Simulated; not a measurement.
Values are calculated unless marked as measured or tabulated.
Species: Fl. Configuration: [Rn] 5f14 6d10 7s2 7p2 (a chosen configuration; the ground configuration is not known).

Code: a radial shooting solver on a logarithmic mesh with Libxc functionals. Model: scalar-relativistic Kohn-Sham, exchange-only r2SCAN, spin-polarised, spherical densities, finite nucleus; open shells are filled with parallel spins first (spin-orbit coupling, left out, can overturn this in heavy ions); meta-GGA in the generalised Kohn-Sham scheme; Fermi nuclear charge, rms radius 6.1 fm (estimated from 0.836 A^(1/3) + 0.57 fm).

Energy parts (eV):
| part | energy |
|---|---|
| total | -1339610.04 |
| kinetic | 1802585.26 |
| electron-nucleus | -3596721.26 |
| Hartree | 473517.91 |
| exchange | -18991.94 |

Orbitals (lengths in bohr, moments of r in powers of bohr; r(max) is where P^2 peaks):
orbital,occ.,eigenvalue (eV),r(max),<1/r>,<r>
1s up,1,-202027.6,0.005005,196.4,0.009467
1s down,1,-202027.6,0.005005,196.4,0.009467
2s down,1,-41551.48,0.03306,46.36,0.03978
2s up,1,-41551.48,0.03306,46.36,0.03978
2p up,3,-30792.67,0.03107,32.17,0.04059
2p down,3,-30792.67,0.03107,32.17,0.04059
3s up,1,-11208.54,0.09611,16.42,0.1041
3s down,1,-11208.54,0.09611,16.42,0.1041
3p up,3,-8340.419,0.1053,12.61,0.1145
3p down,3,-8340.415,0.1053,12.61,0.1145
3d up,5,-6660.757,0.08761,11.29,0.1060
3d down,5,-6660.756,0.08761,11.29,0.1060
4s up,1,-3242.243,0.2134,7.154,0.2221
4s down,1,-3242.238,0.2134,7.154,0.2221
4p up,3,-2313.547,0.2403,5.752,0.2507
4p down,3,-2313.541,0.2403,5.752,0.2507
4d up,5,-1672.226,0.2434,5.128,0.2593
4d down,5,-1672.220,0.2434,5.128,0.2593
4f up,7,-1086.730,0.2051,4.754,0.2459
4f down,7,-1086.725,0.2051,4.754,0.2459
5s up,1,-858.1421,0.4254,3.374,0.4387
5s down,1,-858.1234,0.4254,3.374,0.4387
5p up,3,-550.2893,0.4892,2.742,0.5089
5p down,3,-550.2767,0.4892,2.742,0.5089
5d up,5,-314.4257,0.5368,2.350,0.5720
5d down,5,-314.4092,0.5368,2.350,0.5720
6s up,1,-163.5414,0.8374,1.556,0.8872
6s down,1,-163.4896,0.8375,1.556,0.8875
5f up,7,-98.7583,0.5874,1.926,0.6725
5f down,7,-98.7336,0.5874,1.926,0.6725
6p down,3,-78.4112,1.018,1.189,1.111
6p up,3,-78.3933,1.017,1.189,1.111
6d up,5,-16.7964,1.294,0.8347,1.558
6d down,5,-16.5830,1.291,0.8454,1.530
7s up,1,-15.5191,1.904,0.5825,2.218
7s down,1,-14.3548,1.871,0.6079,2.127
7p up,2,-3.2863,2.903,0.3453,3.636

The highest occupied level is 7p up at -3.286 eV. Spin moment in Bohr magnetons: 2.

The run behind this took 0.44 s of wall time on one thread (processor not recorded).
